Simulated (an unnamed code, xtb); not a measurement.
Isomers of C4H9I in order of energy

4 gas-phase structures of C4H9I, found in a search over its isomers (lower ones may exist). Each was relaxed with GFN2-xTB; where two conformers were screened, the lower at r2SCAN-D4/def2-SVP is listed:

A. `CC(C)CI`, a singlet
B. `CC(C)(C)I`, a singlet
C. `CCCCI`, a singlet
D. `CC[C@H](C)I`, a singlet

**Question.** Make a reasoned guess at their ranking by r2SCAN-D4/def2-SVP single-point energy.

**Answer.** Calculated order at r2SCAN-D4/def2-SVP: B (0.0), D (9.8), A (13.8), C (19.5) kJ/mol. Less than 1 kcal/mol parts D and A, so the order within that pair means little.

Energies above the lowest of each column, in kJ/mol; the last columns are at PBE0-D3(BJ)/def2-SVP geometries (a dash: not run or not comparable):

```tsv
structure	GFN2-xTB	HF/STO-3G	r2SCAN-D4/def2-SVP	PBE0-D3(BJ)/def2-SVP	CCSD(T)/def2-SVP + ΔMP2/def2-TZVPP
B	0.0	7.0	0.0	0.0	0.0
D	9.3	3.8	9.8	6.1	10.5
A	8.4	1.0	13.8	8.9	12.3
C	15.2	0.0	19.5	14.0	–
```

CCSD(T)/def2-SVP + ΔMP2/def2-TZVPP puts B lowest of those it was run on; HF/STO-3G picks C. Flexible structures stand in one conformer each, not always the lowest. Frequencies (PBE0-D3(BJ)/def2-SVP) were run for A, B, D alone. Atoms past krypton carry core potentials in the def2 sets, without spin–orbit terms. ΔMP2 is the change of the MP2 energy from the smaller to the larger basis.

Over these structures GFN2-xTB departs from r2SCAN-D4/def2-SVP by 2.3 kJ/mol on average once a common shift is removed. The r2SCAN-D4/def2-SVP energy: about 3.3 s on a shared host (unnamed code, xtb 6.7.1).

Hardware for the timed runs behind this: 2 threads of Arm Neoverse V1. The machines were shared with other jobs. The unnamed code was a development build.
